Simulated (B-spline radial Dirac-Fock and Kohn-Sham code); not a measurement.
## Elastic scattering of 500 eV electrons by neutral radon

Level of theory: relativistic (Dirac) partial waves in the static field of the Dirac-Fock atom with Furness-McCarthy exchange, without polarisation or absorption potentials; a B-spline atomic structure program.

```tsv
θ (°)	dσ/dΩ (Å²/sr)	Sherman function
0	36.6	0.000
1	36.1	0.000
2	34.5	0.000
3	32.0	0.001
5	25.5	0.001
7	18.5	0.002
10	10.3	0.004
15	3.79	0.005
20	1.68	-0.001
25	0.770	-0.021
30	0.326	-0.060
40	0.218	0.006
50	0.290	0.085
60	0.136	0.165
70	0.00290	0.783
80	0.0704	-0.182
90	0.167	-0.076
100	0.119	-0.049
110	0.0196	-0.155
120	0.0243	-0.243
130	0.0890	-0.095
140	0.0766	-0.087
150	0.0106	-0.211
160	0.0420	0.024
170	0.188	0.008
180	0.276	0.000
```

The total elastic cross section is 4.65 Å², the first transport cross section 1.08 Å² and the second, weighted with (3/2) sin²θ, 1.45 Å². The mean deflection is ⟨1 − cos θ⟩ = 0.232, and 9.8 % of the collisions scatter beyond 90°.

On this grid of angles the cross section has minima near 40°, 70°, 110°, 150°, from interference among the few low partial waves with large phase shifts.

Values without a named source are computed, but for edge energies of neutral atoms, which are taken from tables.
